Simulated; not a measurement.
Input (B3LYP/def2-TZVPD):

Input:
```yaml
crystal:
  periodic: [false, false, false]
  atoms:
    - {symbol: Cl, position_ang: [-0.00000000, -0.00000000, -1.70646592]}
    - {symbol: I, position_ang: [0.00000000, 0.00000000, 0.54735699]}
basis:
  gaussian:
    orbitals: def2-TZVPD
hamiltonian:
  xc: {name: B3LYP}
total_charge: 1
magnetization: {spin_polarized: true, initial_magnetization: 1}
output: {forces: true}
```

End of the output:

```
integrals: 0.03 GiB planned
739 factors; their error is unknown
mean field: 0.43 GiB planned
mean field evaluation 1: about -20613.1088 eV, gradient 2.6e1 eV
mean field evaluation 2: about -20597.0133 eV, gradient 5.8e1 eV
mean field evaluation 4: about -20616.6190 eV, gradient 2.8e0 eV
mean field evaluation 8: about -20616.8627 eV, gradient 3.9e-1 eV
mean field evaluation 16: about -20616.8629 eV, gradient 6.6e-5 eV
mean field -20616.86294470 eV, -757.6557386061 hartree, gradient 6.6e-5 eV, S^2 0.752985; 1 other end points of the search recorded, 0 dependent functions left out
the calculation of the forces begins
reference -20616.86314075 eV, -757.6557458109 hartree; 21, 20 occupied and 84, 85 virtual orbitals, 739 factors
Total energy: -20616.86314075 eV, -757.6557458109 hartree
Atom 0 at    -0.000000    -0.000000    -1.706466 Å, force    -0.000000     0.000000    -0.004888 eV/Å
Atom 1 at     0.000000     0.000000     0.547357 Å, force     0.000000    -0.000000     0.004888 eV/Å
Dipole moment:     0.000000    -0.000000     0.055514 e Å
```
